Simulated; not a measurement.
Q: Predict a relaxed structure of [Mn(bdt)3]2- (C18H12MnS6²⁻), charge -2, quartet, at PBE-D4/def2-SVP.

A: 
```xyz
37

Mn    0.026    0.024   -0.042
S     1.584    0.635   -1.666
C     0.923    2.065   -2.443
C     1.631    2.712   -3.483
C     1.107    3.838   -4.141
C    -0.152    4.340   -3.765
C    -0.869    3.711   -2.733
C    -0.357    2.578   -2.057
S    -1.259    1.836   -0.745
H     2.616    2.308   -3.770
H     1.685    4.321   -4.948
H    -0.580    5.221   -4.273
H    -1.856    4.095   -2.427
S     1.348    1.153    1.508
C     0.465    1.079    3.026
C     1.001    1.654    4.201
C     0.300    1.632    5.419
C    -0.967    1.026    5.481
C    -1.516    0.448    4.323
C    -0.825    0.461    3.088
S    -1.523   -0.298    1.665
H     1.996    2.128    4.140
H     0.747    2.089    6.319
H    -1.532    1.000    6.428
H    -2.508   -0.032    4.358
S     1.323   -1.869    0.372
C     0.526   -3.182   -0.480
C     1.038   -4.499   -0.414
C     0.403   -5.570   -1.064
C    -0.772   -5.338   -1.802
C    -1.295   -4.036   -1.879
C    -0.670   -2.945   -1.232
S    -1.327   -1.322   -1.376
H     1.958   -4.669    0.170
H     0.828   -6.586   -0.992
H    -1.286   -6.168   -2.316
H    -2.216   -3.840   -2.453
```
The metal has 6 neighbours: S 2.33 Å, S 2.33 Å, S 2.33 Å, S 2.33 Å, S 2.33 Å, S 2.33 Å. This is one stationary point.

Single mean-field runs in def2-SVP are fitted with def2-universal-jkfit. A multiply charged anion in the gas phase is held together partly by the finite basis. The highest occupied level of the charge -2 quartet lies above zero (up to 2.12 eV). The electron is either unbound and held by the finite basis, or the level is raised by self-interaction error.

The PBE-D4/def2-SVP relaxation behind this (37 atoms in its input) took 35 s (wall time) on one NVIDIA H100 GPU, with 2 threads of AMD EPYC 7R13. Launch command: `dft run in.yaml --threads 2 --pin off --events-out ev --progress --plain --max-ram 20480MiB --backend cuda --devices 0, --max-vram 18GiB`. The host and GPU were shared, and the program was a development build.
